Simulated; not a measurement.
Born–Oppenheimer molecular dynamics of CH₆BFO (10 atoms, charge 0, multiplicity 1). It starts at the highest image of a converged band, a first-order saddle point between two minima.

The calculation used RKS PBE/def2-SVP.

```yaml
ensemble: NVE (velocity Verlet)
time_step: 0.5 fs
steps_asked: 200
starting_velocities_drawn_for: 100 K
seed: 9874
```

Frames 0.5 fs apart, positions in Å, forces in eV/Å.

Velocities at 5 fs (Å/ps):

```
B -1.66 0.57 -0.02
O 1.22 -1.00 -2.82
H 4.71 7.86 4.40
C 1.67 0.48 2.91
H -6.08 -4.33 6.81
H -7.14 -5.46 6.56
H -8.77 -5.46 -7.93
H 7.47 2.68 -5.37
F -0.88 0.46 0.55
H 4.94 0.21 -4.55
```

```xyz
10
Properties=species:S:1:pos:R:3:forces:R:3 time_fs=5 energy_less_start_eV=0.052 T=50
B 0.019 0.123 0.080 -0.04 0.13 -0.37
O 0.185 -0.001 1.568 -0.11 0.19 0.48
H -0.607 -0.364 2.006 -0.04 -0.10 -0.08
C 1.381 0.006 -0.714 -0.41 0.20 0.12
H 1.601 -1.083 -0.771 0.24 0.10 -0.10
H 1.211 0.385 -1.746 0.26 -0.09 0.06
H 2.227 0.556 -0.229 -0.21 -0.27 -0.21
H -1.031 -0.329 -0.395 0.25 0.12 0.30
F -0.287 1.795 0.384 0.04 -0.15 0.37
H -0.071 1.273 1.377 0.01 -0.13 -0.57
10
Properties=species:S:1:pos:R:3:forces:R:3 time_fs=5.5 energy_less_start_eV=0.051 T=51
B 0.018 0.123 0.080 0.05 0.13 -0.37
O 0.185 -0.002 1.567 -0.05 0.21 0.47
H -0.605 -0.360 2.008 -0.10 -0.13 -0.06
C 1.382 0.006 -0.712 -0.61 0.02 0.07
H 1.598 -1.085 -0.768 0.24 0.14 -0.10
H 1.208 0.382 -1.743 0.27 -0.07 -0.01
H 2.222 0.552 -0.233 -0.03 -0.15 -0.10
H -1.027 -0.328 -0.398 0.18 0.10 0.28
F -0.287 1.795 0.384 0.04 -0.13 0.35
H -0.068 1.273 1.374 0.01 -0.11 -0.55
10
Properties=species:S:1:pos:R:3:forces:R:3 time_fs=6 energy_less_start_eV=0.052 T=50
B 0.017 0.124 0.080 0.15 0.12 -0.35
O 0.186 -0.002 1.565 -0.01 0.22 0.46
H -0.603 -0.357 2.010 -0.15 -0.15 -0.04
C 1.382 0.006 -0.711 -0.81 -0.17 0.02
H 1.596 -1.087 -0.765 0.23 0.18 -0.10
H 1.205 0.379 -1.740 0.27 -0.05 -0.08
H 2.218 0.549 -0.238 0.18 -0.02 0.02
H -1.023 -0.326 -0.399 0.10 0.07 0.26
F -0.288 1.796 0.385 0.04 -0.11 0.33
H -0.066 1.272 1.370 0.00 -0.09 -0.51
10
Properties=species:S:1:pos:R:3:forces:R:3 time_fs=6.5 energy_less_start_eV=0.055 T=47
B 0.016 0.124 0.080 0.26 0.11 -0.33
O 0.187 -0.002 1.564 0.03 0.22 0.44
H -0.601 -0.353 2.012 -0.18 -0.17 -0.02
C 1.383 0.007 -0.709 -1.01 -0.34 -0.05
H 1.594 -1.088 -0.762 0.23 0.21 -0.10
H 1.203 0.376 -1.736 0.26 -0.03 -0.16
H 2.213 0.546 -0.242 0.37 0.11 0.14
H -1.018 -0.324 -0.400 0.01 0.04 0.22
F -0.288 1.796 0.385 0.03 -0.08 0.30
H -0.063 1.272 1.364 0.00 -0.07 -0.45
10
Properties=species:S:1:pos:R:3:forces:R:3 time_fs=7 energy_less_start_eV=0.058 T=44
B 0.016 0.124 0.079 0.36 0.10 -0.30
O 0.187 -0.003 1.563 0.04 0.20 0.44
H -0.600 -0.351 2.013 -0.19 -0.17 -0.02
C 1.383 0.007 -0.708 -1.17 -0.49 -0.10
H 1.593 -1.089 -0.759 0.22 0.23 -0.10
H 1.202 0.372 -1.734 0.26 -0.01 -0.22
H 2.210 0.542 -0.246 0.55 0.22 0.24
H -1.013 -0.322 -0.401 -0.09 0.01 0.19
F -0.289 1.796 0.385 0.02 -0.05 0.25
H -0.061 1.271 1.358 -0.01 -0.04 -0.38
10
Properties=species:S:1:pos:R:3:forces:R:3 time_fs=7.5 energy_less_start_eV=0.062 T=40
B 0.015 0.125 0.079 0.47 0.08 -0.26
O 0.188 -0.003 1.562 0.04 0.17 0.44
H -0.599 -0.348 2.015 -0.19 -0.16 -0.03
C 1.383 0.007 -0.706 -1.29 -0.60 -0.15
H 1.593 -1.089 -0.757 0.22 0.23 -0.09
H 1.201 0.369 -1.731 0.25 0.01 -0.28
H 2.208 0.540 -0.250 0.69 0.32 0.32
H -1.009 -0.320 -0.401 -0.18 -0.03 0.14
F -0.289 1.796 0.386 0.02 -0.01 0.20
H -0.058 1.270 1.350 -0.01 -0.01 -0.30
10
Properties=species:S:1:pos:R:3:forces:R:3 time_fs=8 energy_less_start_eV=0.065 T=38
B 0.014 0.125 0.079 0.56 0.06 -0.21
O 0.189 -0.004 1.561 0.03 0.13 0.44
H -0.599 -0.346 2.017 -0.16 -0.15 -0.05
C 1.383 0.007 -0.705 -1.35 -0.65 -0.19
H 1.593 -1.089 -0.755 0.21 0.21 -0.09
H 1.201 0.366 -1.730 0.24 0.03 -0.32
H 2.207 0.538 -0.252 0.76 0.37 0.37
H -1.005 -0.318 -0.401 -0.28 -0.06 0.10
F -0.290 1.796 0.386 0.01 0.04 0.13
H -0.056 1.270 1.342 -0.02 0.02 -0.20
10
Properties=species:S:1:pos:R:3:forces:R:3 time_fs=8.5 energy_less_start_eV=0.065 T=37
B 0.014 0.126 0.078 0.64 0.02 -0.17
O 0.189 -0.004 1.560 -0.01 0.08 0.45
H -0.599 -0.345 2.018 -0.12 -0.12 -0.08
C 1.383 0.007 -0.703 -1.33 -0.63 -0.20
H 1.593 -1.088 -0.753 0.21 0.18 -0.09
H 1.201 0.363 -1.729 0.24 0.04 -0.34
H 2.209 0.537 -0.254 0.76 0.38 0.39
H -1.001 -0.316 -0.400 -0.36 -0.09 0.06
F -0.290 1.796 0.387 -0.01 0.09 0.06
H -0.053 1.269 1.333 -0.02 0.05 -0.10
10
Properties=species:S:1:pos:R:3:forces:R:3 time_fs=9 energy_less_start_eV=0.064 T=39
B 0.014 0.126 0.078 0.69 -0.02 -0.12
O 0.190 -0.004 1.559 -0.04 0.02 0.46
H -0.599 -0.344 2.020 -0.07 -0.10 -0.11
C 1.382 0.006 -0.702 -1.24 -0.56 -0.21
H 1.594 -1.087 -0.751 0.20 0.14 -0.08
H 1.202 0.360 -1.729 0.24 0.04 -0.33
H 2.212 0.537 -0.255 0.69 0.35 0.36
H -0.999 -0.315 -0.399 -0.42 -0.11 0.03
F -0.290 1.797 0.387 -0.02 0.14 -0.01
H -0.051 1.268 1.325 -0.02 0.08 0.01
10
Properties=species:S:1:pos:R:3:forces:R:3 time_fs=9.5 energy_less_start_eV=0.061 T=42
B 0.014 0.126 0.077 0.72 -0.06 -0.08
O 0.190 -0.004 1.558 -0.08 -0.03 0.47
H -0.600 -0.342 2.021 -0.02 -0.07 -0.14
C 1.381 0.006 -0.701 -1.08 -0.43 -0.20
H 1.595 -1.085 -0.750 0.20 0.09 -0.07
H 1.204 0.357 -1.730 0.23 0.04 -0.31
H 2.217 0.537 -0.255 0.56 0.28 0.30
H -0.997 -0.314 -0.399 -0.47 -0.13 0.00
F -0.291 1.797 0.388 -0.03 0.20 -0.09
H -0.049 1.268 1.316 -0.02 0.11 0.13
10
Properties=species:S:1:pos:R:3:forces:R:3 time_fs=10 energy_less_start_eV=0.058 T=45
B 0.014 0.127 0.077 0.71 -0.12 -0.04
O 0.191 -0.005 1.557 -0.12 -0.08 0.48
H -0.600 -0.342 2.022 0.03 -0.04 -0.17
C 1.380 0.005 -0.700 -0.86 -0.26 -0.20
H 1.597 -1.083 -0.749 0.20 0.03 -0.07
H 1.206 0.354 -1.731 0.23 0.04 -0.27
H 2.223 0.539 -0.254 0.37 0.18 0.21
H -0.997 -0.312 -0.398 -0.49 -0.13 -0.01
F -0.291 1.797 0.388 -0.05 0.26 -0.17
H -0.046 1.268 1.307 -0.02 0.13 0.24
10
Properties=species:S:1:pos:R:3:forces:R:3 time_fs=10.5 energy_less_start_eV=0.055 T=47
B 0.014 0.127 0.076 0.68 -0.18 -0.01
O 0.192 -0.005 1.557 -0.15 -0.13 0.48
H -0.601 -0.341 2.022 0.06 -0.02 -0.20
C 1.378 0.005 -0.698 -0.62 -0.08 -0.20
H 1.600 -1.081 -0.747 0.19 -0.02 -0.06
H 1.209 0.352 -1.733 0.23 0.03 -0.21
H 2.230 0.541 -0.253 0.16 0.06 0.12
H -0.997 -0.312 -0.397 -0.48 -0.12 -0.02
F -0.292 1.797 0.389 -0.06 0.31 -0.25
H -0.044 1.268 1.299 -0.02 0.15 0.35
```

Of the whole run (100 fs, mean temperature of the second half 331 K): The conserved energy stayed within 0.076 meV per atom of its start (net change 0.051 meV per atom), so the integration is sound. The kinetic energy rose, since the run started high on the potential surface and went downhill. It ends in pieces (CH5BO + FH), so much of that is their flight and rotation, not heat. A run of 0.1 ps of so small a system gives no equilibrium averages. The orbitals stay closed-shell, which can raise the energy where a bond breaks towards radicals; this wasn't checked here.

The run took 4.4 min on 2 threads of Intel(R) Xeon(R) Platinum 8259CL CPU @ 2.50GHz (Skylake/Cascade Lake), with other jobs on the host, peak memory 0.13 GiB.
